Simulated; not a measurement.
`C[CH]([AlH2])BF` + NH₃ → `NBF` + `C[CH2][AlH2]`  (ligand exchange at a B–C bond)

Gas-phase electronic energies from the program, PBE0-D4/def2-TZVP geometries. CBS: MP2 limit from def2 TZ/QZ plus the TZ coupled-cluster correction, frozen cores. This one scheme is used for every species. Functionals use def2-TZVPP. Each species was taken in one conformer, which may not be the lowest.

| level | ΔE (kcal/mol) |
| --- | --- |
| r2SCAN-D4 | -22.9 |
| PBE | -23.0 |
| MP2/def2-QZVPP | -22.5 |
| CCSD/CBS(def2) | -23.2 |

Q: What does CCSD(T)/CBS give? (An estimate is asked.)

A: the program gave: -22.5 kcal/mol. The listed levels differ from it by -0.4, -0.5, 0.0, -0.7 kcal/mol.

Largest T1 diagnostic among the species: 0.012.

The D4 term adds +1.4 kcal/mol with B3LYP and +0.8 kcal/mol with PBE0; it sums over pairs of atoms, weighted by their polarisabilities, and B3LYP, whose exchange is more repulsive, gets the larger term. In def2-TZVPP, CCSD(T) changes the Hartree–Fock value by +4.6 kcal/mol (the triples alone add +0.7 kcal/mol) and MP2 changes it by +4.7 kcal/mol.

B3LYP here is the variant with VWN-RPA as its local correlation; programs differ in this.

CCSD(T)/CBS has its own doubt, a few kJ/mol and more with outer-core shells, so smaller differences from it don't rank the levels.

Wall times of runs on species here (4 to 12 atoms): PBE0-D4/def2-TZVPP single point (4 runs), 0.45 to 2.3 s each on 2 to 4 threads; CCSD(T)/def2-QZVPP single point (2 runs), 10 s to 2.8 min each on 2 threads. The processor was AMD EPYC 7R13 (where recorded). Some hosts were shared with other jobs. The program was a development build.
